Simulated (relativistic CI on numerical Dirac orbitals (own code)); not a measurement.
# Line list: Electric-dipole lines, Sg³⁺

Calculated at this level of theory: Dirac-Coulomb-Breit CI, KLI orbitals optimised for each configuration, model QED (radiative potential, 1s self-energy scaled to tabulated hydrogen-like ionisation energies), valence Slater integrals scaled by 0.85, P86 correlation energy added to each configuration (own radial code, finite nucleus).

Configurations in the expansion (outside the closed core [Xe] 4f14 5d10 5f14 6s2): 6p⁶6d³, 6p⁶6d7s², 6p⁶6d²7p, 6p⁶6d7s7p, 6p⁶6d²6f, 6p⁶6d²8s, 6p⁶6d²7d, 6p⁶6d7s8s, 6p⁶6d6f², 6p⁶6d²8p, 6p⁶6d7p², 6p⁶6d6f7s, 6p⁶6d²9s, 6p⁶6d²8d, 6p⁶6d²7f, 6p⁶6d²9p, 6p⁶6d5g², 6p⁶6d²5g, 6p⁵6d⁴, 6p⁶6d²9d, 6p⁶6d5g7s, 6p⁶6d7p8s, 6p⁶6d6f7p, 6p⁵6d³6f, 6p⁶6d5g6f, 6p⁵6d²7s7p, 6p⁴6d⁵, 6p⁶6d5g7p. Levels of other configurations are missing.

| λ vac (Å) | Lower | Upper | A (s⁻¹) | gf | Branching (%) |
| --- | --- | --- | --- | --- | --- |
| 554.31 | 6p⁶6d³ ⁴F5/2 [2] | 6p⁶6d²6f ⁴G°7/2 [207] | 4.21e+09 | 1.55e+00 | 69.1 |
| 560.59 | 6p⁶6d³ ⁴F5/2 [2] | 6p⁶6d²6f ⁴F°5/2 [196] | 5.09e+09 | 1.44e+00 | 67.3 |
| 560.96 | 6p⁶6d³ ⁴F7/2 [3] | 6p⁶6d²6f ²H°9/2 [225] | 3.74e+09 | 1.77e+00 | 67.9 |
| 562.40 | 6p⁶6d³ ²H9/2 [10] | 6p⁶6d²6f ²I°11/2 [290] | 4.90e+09 | 2.79e+00 | 78.2 |
| 563.32 | 6p⁶6d³ ²G7/2 [7] | 6p⁶6d²6f ²H°9/2 [281] | 4.87e+09 | 2.32e+00 | 61.4 |
| 564.79 | 6p⁶6d³ ²G9/2 [5] | 6p⁶6d²6f ²H°11/2 [236] | 5.66e+09 | 3.25e+00 | 61.5 |
| 565.89 | 6p⁶6d³ ⁴F3/2 [1] | 6p⁶6d²6f ⁴F°3/2 [144] | 6.23e+09 | 1.20e+00 | 80.2 |
| 567.79 | 6p⁶6d³ ²G9/2 [5] | 6p⁶6d²6f ⁴G°11/2 [224] | 5.90e+09 | 3.42e+00 | 54.7 |
| 570.06 | 6p⁶6d³ ⁴F3/2 [1] | 6p⁶6d²6f ⁴G°5/2 [142] | 8.21e+09 | 2.40e+00 | 90.7 |
| 570.84 | 6p⁶6d³ ²H11/2 [13] | 6p⁶6d²6f ²I°13/2 [316] | 9.18e+09 | 6.28e+00 | 99.4 |
| 581.62 | 6p⁶6d³ ⁴F7/2 [3] | 6p⁶6d²6f ⁴G°9/2 [188] | 3.59e+09 | 1.82e+00 | 50.3 |
| 589.41 | 6p⁶6d³ ²G9/2 [17] | 6p⁶6d²6f ²H°11/2 [319] | 1.45e+10 | 9.05e+00 | 97.3 |
| 594.43 | 6p⁶6d³ ²F7/2 [16] | 6p⁶6d²6f ²G°9/2 [308] | 7.42e+09 | 3.93e+00 | 89.0 |
| 607.05 | 6p⁶6d³ ⁴F5/2 [2] | 6p⁶6d²6f ²G°7/2 [128] | 3.78e+09 | 1.67e+00 | 66.5 |
| 623.87 | 6p⁶6d³ ⁴F7/2 [3] | 6p⁶6d²6f ⁴H°9/2 [129] | 2.65e+09 | 1.54e+00 | 69.8 |
| 1060.9 | 6p⁶6d²7p ⁴G°5/2 [22] | 6p⁶6d²7d ⁴H7/2 [95] | 3.00e+09 | 4.05e+00 | 87.7 |
| 1114.9 | 6p⁶6d²7p ²G°9/2 [30] | 6p⁶6d²7d ²H11/2 [141] | 2.33e+09 | 5.21e+00 | 77.3 |
| 1139.8 | 6p⁶6d³ ²H11/2 [13] | 6p⁶6d²7p ²G°9/2 [66] | 2.31e+09 | 4.51e+00 | n/a |
| 1530.3 | 6p⁶6d²7p ⁴G°11/2 [59] | 6p⁶6d²7d ⁴H13/2 [154] | 2.16e+09 | 1.06e+01 | 99.7 |
| 1568.0 | 6p⁶6d²7p ⁴G°9/2 [49] | 6p⁶6d²7d ⁴H11/2 [122] | 1.76e+09 | 7.80e+00 | 80.3 |

Terms are leading LS components. Brackets give the number of a level in order of energy, since labels repeat. The list gives strong lines, with weight on those to low levels, without lines whose two gauges differ by over a factor of 2.5, among the lowest 400 of 3909 levels, so that lines to higher ones, which can be the strongest, are missing, and without lines across small gaps between configurations, and without 53 lines that miss the measured interval by over 3.5 %, start from a term whose rates miss tabulated ones by over 60 %, have gauges far apart or, lacking measured levels, span too small a gap for the errors found; lines with a level outside our table were not tested and can miss by more. Levels whose partners in the same complex of configurations lie outside the list can be far off, and so can their lines. Rates are taken at the computed energies, electric ones in the length gauge.

Correlation outside the listed configurations is missing or only estimated: errors of thousands of cm⁻¹ between configurations and terms are usual at this charge. Rates and lifetimes follow the computed energies and can be off by large factors. The fine structure of a lone outer electron comes out too small, for d and f at times inverted, and misplaced configurations move strength between like terms.

LS names give the leading component of a level, which can be under half, so a name can repeat, a term be missing and a line seem to break the LS rules.

A run of the calculation behind this took 7 s of wall time on one thread of Arm Neoverse V1. The host was shared, so the time is rough.
